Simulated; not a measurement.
Polarisabilities and homonuclear dispersion coefficients (atomic units). Method: scalar-relativistic Kohn-Sham, exchange-only LDA, spin-polarised, spherical densities, finite nucleus; open shells are filled with parallel spins first (spin-orbit coupling, left out, can overturn this in heavy ions); Fermi nuclear charge, rms radius of each element as measured or else 0.836 A^(1/3) + 0.57 fm; computed with a radial shooting solver on a logarithmic mesh with Libxc functionals. Response by self-consistent Sternheimer equations with the Hartree and adiabatic exchange-only LDA kernel, the relativistic mass of each level held fixed and spin-orbit coupling left out. For heavy and open-shell atoms this level of theory can miss by tens of per cent. "Uncoupled" leaves out the induced potential. Quadrupole and octupole values are given only where no p, d or f shell is open.

| species | configuration | alpha1 (bohr^3) | alpha1, uncoupled | alpha2 (bohr^5) | alpha3 (bohr^7) | C6 | C8 | recommended alpha1 |
|---|---|---|---|---|---|---|---|---|
| Ge | [Ar] 3d10 4s2 4p2 | 51.29 | 70.67 | - | - | 453.8 | - | 40 +/- 1 |
| Sg3+ | [Rn] 5f14 6d3 | 11.34 | 17.64 | - | - | 76.65 | - | - |
| Ra | [Rn] 7s2 | 244.3 | 445.9 | 8446 | 286600 | 4805 | 795500 | 246 +/- 4 |
| F2+ | [He] 2s2 2p3 | 1.279 | 1.613 | - | - | 1.639 | - | - |
| Mg2+ | [Ne] | 0.5229 | 0.5946 | 0.6266 | 1.354 | 0.6379 | 3.891 | - |
| Ru | [Kr] 4d7 5s1 | 61.60 | 108.2 | - | - | 590.3 | - | 72 +/- 10 |
| Bi3+ | [Hg] | 9.536 | 18.42 | 26.48 | 173.8 | 58.72 | 927.6 | - |
| Hs+ | [Rn] 5f14 6d5 7s2 | 29.35 | 58.73 | - | - | 317.5 | - | - |

Recommended values: Schwerdtfeger and Nagle, table of static dipole polarisabilities (2023 update), measured or computed.

Timing: 8 timed runs behind this took 0.21 to 2.2 s of wall time each (median 1.3 s), on one thread (processor not recorded).
